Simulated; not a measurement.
Reactions of `O[SiH2][CH2][GeH2][OH]`.

Program: an electronic-structure code. Geometries: PBE0-D4/def2-TZVP. ΔE: electronic, gas phase. CCSD(T)/CBS is the MP2 limit (def2-TZVPP, def2-QZVPP) plus CCSD(T) − MP2 in def2-TZVPP, frozen cores. This one scheme is used for every species. DFT in def2-TZVPP. For Ge, Se outer-core shells are correlated without core-valence functions, which leaves a few kJ/mol of doubt a bond. Scalar relativity is left out up to krypton. Each species was taken in one conformer, which may not be the lowest.

```
                                                                                                 reaction  CCSD(T)/CBS(def2) (kcal/mol)
                              `O[SiH2][CH2][GeH2][OH]` + `O[SiH2]O` → `O[SiH2][O][GeH2][OH]` + `C[SiH2]O`                          -8.8
                                     `O[SiH2][CH2][GeH2][OH]` + `O=CO` → `[OH][GeH2][OH]` + `O=CC[SiH2]O`                           3.7
             `O[SiH2][CH2][GeH2][OH]` + `OB([SiH3])C(F)Cl` → `[OH][GeH2][CH2][SiH](O)Cl` + `OB([SiH3])CF`                             ?
                                         `O[SiH2][CH2][GeH2][OH]` + CH₃OH → `C[O][GeH2][OH]` + `C[SiH2]O`                             ?
                                           `O[SiH2][CH2][GeH2][OH]` + CH₃SH → `CSC[SiH2]O` + `[OH][GeH3]`                          15.8
                                     `O[SiH2][CH2][GeH2][OH]` + `C[SeH]` → `C[Se][GeH2][OH]` + `C[SiH2]O`                         -11.8
`O[SiH2][CH2][GeH2][OH]` + `O[Si@@H](Cl)[Si@@H](O)Cl` → `O[SiH2][SiH](O)Cl` + `[OH][GeH2][CH2][SiH](O)Cl`                          -0.2
                      `O[SiH2][CH2][GeH2][OH]` + `N[SiH](F)Cl` → `O[SiH2][SiH](F)Cl` + `N[CH2][GeH2][OH]`                          50.9
                          `O[SiH2][CH2][GeH2][OH]` + `C[SiH](O)O` → `C[SiH](O)[O][GeH2][OH]` + `C[SiH2]O`                             ?
                              `O[SiH2][CH2][GeH2][OH]` + `BO[SiH3]` → `[OH][GeH2][O][SiH3]` + `BC[SiH2]O`                          19.5
```

(1) Fill in the missing values. (An estimate is asked.)

Largest T1 diagnostic: 0.016, for `O=CO`.

Results:

(1) Computed: `O[SiH2][CH2][GeH2][OH]` + `OB([SiH3])C(F)Cl` → `[OH][GeH2][CH2][SiH](O)Cl` + `OB([SiH3])CF`: -40.8 kcal/mol; `O[SiH2][CH2][GeH2][OH]` + CH₃OH → `C[O][GeH2][OH]` + `C[SiH2]O`: -4.3 kcal/mol; `O[SiH2][CH2][GeH2][OH]` + `C[SiH](O)O` → `C[SiH](O)[O][GeH2][OH]` + `C[SiH2]O`: -10.4 kcal/mol.

Wall-clock times of runs on species here (5 to 14 atoms): PBE0-D4/def2-TZVPP single point (27 runs), 0.35 to 6 s each on 2 to 4 threads, plus one NVIDIA H100 GPU for 4 of the runs; CCSD(T)/def2-QZVPP single point (5 runs), 12 s to 8 min each on 2 to 4 threads, plus one NVIDIA H100 GPU for one of the runs; PBE0-D4/def2-TZVP relaxation (27 runs), 2.2 s to 3.8 min each on 2 to 4 threads, plus one NVIDIA H100 GPU for 5 of the runs; PBE0-D4/def2-TZVP vibrational analysis (15 runs), 7.5 s to 3.4 min each on 2 to 4 threads. They ran on various AMD EPYC, Arm Neoverse and Intel Xeon processors (where recorded). Some hosts and some GPUs were shared with other jobs. The program was a development build.
